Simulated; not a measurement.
Consider the redistribution: `[CH3][GeH]([CH3])[CH3]` + `F[Si](Cl)(Br)Br` → `[CH3][GeH]([CH3])[Br]` + `C[Si](F)(Cl)Br`.

Isolated molecules relaxed with PBE0-D4/def2-TZVP; ΔE leaves out vibrations. CBS: MP2 limit from def2 TZ/QZ plus the TZ coupled-cluster correction, frozen cores. DFT in def2-TZVPP. B3LYP here is the variant with VWN-RPA as its local correlation; programs differ in this. For Br, Ge outer-core shells are correlated without core-valence functions, which leaves a few kJ/mol of doubt a bond. Scalar relativity is left out up to krypton.

`[CH3][GeH]([CH3])[CH3]`:

Z-matrix (Å, degrees):
```
C
Ge 1 1.956
H 1 1.091 2 110.7
H 1 1.091 2 110.7 3 120.2
H 1 1.092 2 110.2 3 -119.9
C 2 1.956 1 109.9 3 -179.7
C 2 1.956 1 109.9 3 59.3
H 2 1.548 1 109.1 3 -60.2
H 6 1.091 2 110.7 1 179.7
H 6 1.092 2 110.2 1 -60.4
H 6 1.091 2 110.7 1 59.5
H 7 1.091 2 110.7 1 -59.5
H 7 1.092 2 110.2 1 60.4
H 7 1.091 2 110.7 1 -179.7
```

`F[Si](Cl)(Br)Br`:

```xyz
5

F     0.692   -0.592    1.388
Si    0.013   -0.023    0.083
Cl   -1.820    0.658    0.579
Br   -0.139   -1.645   -1.369
Br    1.254    1.601   -0.680
```

`[CH3][GeH]([CH3])[Br]`:

```xyz
11

C     1.099    0.614   -1.096
Ge    0.027   -0.678   -0.117
C    -1.290    0.149    1.049
Br    1.486   -1.873    1.249
H     1.590    1.292   -0.398
H     0.462    1.194   -1.767
H     1.860    0.101   -1.685
H    -0.608   -1.724   -1.051
H    -0.795    0.828    1.743
H    -2.012    0.712    0.454
H    -1.819   -0.615    1.619
```

`C[Si](F)(Cl)Br`:

Z-matrix (Å, degrees):
```
C
Si 1 1.838
H 1 1.091 2 110.3
H 1 1.092 2 109.9 3 120.0
H 1 1.092 2 110.0 3 -120.0
F 2 1.587 1 110.1 3 179.8
Cl 2 2.035 1 111.4 3 -61.5
Br 2 2.201 1 111.6 3 60.9
```

```
             level  ΔE (kJ/mol)
             B3LYP        -49.1
     HF/def2-TZVPP        -60.0
    MP2/def2-TZVPP        -39.7
SCS-MP2/def2-TZVPP        -42.0
CCSD(T)/def2-TZVPP        -42.3
     HF/def2-QZVPP        -59.8
    MP2/def2-QZVPP        -38.9
     MP2/CBS(def2)        -38.4
```

Task: What does CCSD(T)/CBS give? (An estimate is asked.)

Result: the program gave: -41.0 kJ/mol. The listed levels differ from it by -8.1, -19.0, 1.3, -1.0, -1.3, -18.8, 2.1, 2.6 kJ/mol.

Largest T1 diagnostic among the species: 0.009.

In def2-TZVPP, CCSD(T) changes the Hartree–Fock value by +17.7 kJ/mol (the triples alone add +1.9 kJ/mol) and MP2 changes it by +20.3 kJ/mol.

CCSD(T)/CBS has its own doubt, a few kJ/mol and more with outer-core shells, so smaller differences from it don't rank the levels.

Wall times of runs on species here (5 to 14 atoms): PBE0-D4/def2-TZVPP single point (4 runs), 2.6 to 7 s each on 2 to 4 threads; MP2/def2-QZVPP single point (4 runs), 15 to 22 s each on 2 to 4 threads, plus one NVIDIA H100 GPU for one of the runs; PBE0-D4/def2-TZVP relaxation (4 runs), 10 to 30 s each on 2 to 4 threads, plus one NVIDIA H100 GPU for one of the runs; PBE0-D4/def2-TZVP vibrational analysis (3 runs), 2 to 2.5 min each on 4 threads; CCSD(T)/def2-TZVPP single point (4 runs), 17 s to 3.4 min each on 2 to 4 threads, plus one NVIDIA H100 GPU for one of the runs. They ran on various AMD EPYC, Arm Neoverse and Intel Xeon processors (where recorded). Some hosts and some GPUs were shared with other jobs. The program was a development build.
